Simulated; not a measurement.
Values are calculated unless marked as measured or tabulated.
All-electron atom: Po II in [Hg] 6p3.

Code: a radial shooting solver on a logarithmic mesh with Libxc functionals. Model: scalar-relativistic Kohn-Sham, r2SCAN, spin-polarised, spherical densities, finite nucleus; open shells are filled with parallel spins first (spin-orbit coupling, left out, can overturn this in heavy ions); meta-GGA in the generalised Kohn-Sham scheme; Fermi nuclear charge, rms radius 5.5628 fm.

Energy parts (eV):
part                       energy
total                  -603761.04
kinetic                 686796.06
electron-nucleus      -1509880.76
Hartree                 230295.12
exchange-correlation    -10971.46

Orbitals (lengths in bohr, moments of r in powers of bohr):
orbital,occ.,eigenvalue (eV),<r^2>
1s up,1,-93331.69,0.0003357
1s down,1,-93331.60,0.0003357
2s up,1,-16883.65,0.005074
2s down,1,-16883.65,0.005074
2p up,3,-14404.61,0.004360
2p down,3,-14404.57,0.004360
3s up,1,-4116.614,0.03253
3s down,1,-4116.590,0.03253
3p up,3,-3407.911,0.03392
3p down,3,-3407.876,0.03392
3d up,5,-2704.555,0.02816
3d down,5,-2704.521,0.02816
4s up,1,-971.3395,0.1544
4s down,1,-971.2702,0.1544
4p up,3,-738.2217,0.1772
4p down,3,-738.1516,0.1772
4d up,5,-473.5181,0.1977
4d down,5,-473.4372,0.1977
5s up,1,-183.5119,0.7375
4f up,7,-183.4925,0.2192
4f down,7,-183.3984,0.2191
5s down,1,-183.2935,0.7386
5p up,3,-117.2161,0.9575
5p down,3,-117.0842,0.9571
5d up,5,-42.6266,1.603
5d down,5,-42.2930,1.560
6s up,1,-26.4587,4.705
6s down,1,-23.7978,4.453
6p up,3,-14.2238,7.566
6p down,0,-10.8524,7.338

The highest occupied level is 6p up at -14.224 eV. The density falls to 0.001 e/bohr^3 at r = 4.31 bohr.

Time and hardware: the run behind this took 0.24 s of wall time on one thread (processor not recorded).
